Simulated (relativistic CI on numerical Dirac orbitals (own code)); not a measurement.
Method of calculation: Dirac-Coulomb-Breit CI, orbitals from a KLI potential per configuration, QED by a radiative potential, unscaled Slater integrals (own radial code, finite nucleus).

The strongest absorption lines from the ground level of an ion, among the configurations computed and to levels below about 484 eV (vacuum wavelength in Å, gf): 25.713 (3.1), 25.734 (3.3), 26.007 (0.18), 26.273 (2.5), 26.300 (0.15), 26.447 (0.082), 26.537 (1.3), 26.639 (0.08).

**Question.** Which ion is it?
A. Ds LX
B. Db LVII
C. Fm LII
D. Ds LXII

**Answer.** D. Ds LXII has 49 electrons and the ground level 4s2 4p6 4d10 4f3 4I°_9/2; the strongest line goes to 4s2 4p6 4d9 4f4 4K_11/2. The pattern of lines fixes the number of electrons, and along that sequence the line energies rise steadily with the charge (about as its square where n changes within one kind of shell, about linearly where n is kept but much faster in heavy ions where fine structure, which grows about as Z⁴, sets the gap, and irregularly where shells cross), which fixes Z. Configurations outside the model, such as inner-shell arrays, can give stronger lines. At this charge energies of transitions that change n are usually good to better than 1 %, and those within a shell (Δn = 0) to a few per cent.

LS names give the leading component of a level, which can be under half, so a name can repeat, a term be missing and a line seem to break the LS rules.

The run behind this took 3.2 s of wall time on one thread (processor not recorded).
